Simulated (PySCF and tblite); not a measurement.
Results of a calculation; reference values are marked as such.
# Barrier and rate of a rotation

System: C₃H₈O₃SSi, numbered as in [CH3:1][S@@:2](=[O:3])[CH2:4][C:5](=[O:6])[O:7][SiH3:8].

Motion: rotation about the C5–O7 bond (torsion C4–C5–O7–Si8 from 165° to 398°, rising). Level: BHandHLYP/pcSseg-1 + D3(BJ) on GFN2-xTB stationary points, with GFN2-xTB thermal terms. Rates follow Eyring's equation with the number of equivalent paths and no tunnelling. Programs: tblite and PySCF.

| point | symmetry | E(GFN2) kcal/mol | E(DFT) kcal/mol | ZPE change kcal/mol | lowest mode cm⁻¹ | dipole D |
| --- | --- | --- | --- | --- | --- | --- |
| start | C1 | 0.0 | 0.0 | 0.00 | 34 | 2.45 |
| saddle | C1 | 5.3 | 9.1 | -0.38 | 74i | 3.34 |
| end | C1 | 0.8 | 2.2 | 0.36 | 57 | 3.90 |

- Electronic barrier: 9.1 kcal/mol
- Barrier with zero-point energy: 8.7 kcal/mol
- ΔH‡ (298 K): 8.3 kcal/mol
- ΔS‡ (298 K, symmetry apart): -1.9 cal/(mol K)
- Paths: 1 equivalent path
- End point: a different minimum
- Mean lifetime of the start against this motion at 298 K: 560 ns
- Cost: 78 s on 1 thread of Arm Neoverse V2, on a host shared with other jobs (rough), peak memory 0.91 GiB, launched as `OMP_NUM_THREADS=1 python ens_run.py task.json out`

```tsv
T/K	ΔG‡ kcal/mol	k s⁻¹	ΔG kcal/mol	k back s⁻¹
150	8.7	0.61	2.8	6380
200	8.8	1080	2.9	1.4×10⁶
250	8.8	9.7×10⁴	3.0	3.7×10⁷
298	8.9	1.8×10⁶	3.0	3×10⁸
350	9.0	1.7×10⁷	3.1	1.5×10⁹
400	9.1	8.6×10⁷	3.2	4.9×10⁹
500	9.4	8.3×10⁸	3.4	2.5×10¹⁰
```

ΔG and ΔG‡ leave out symmetry numbers and mirror images; rates count paths: 1 out, 1 back.
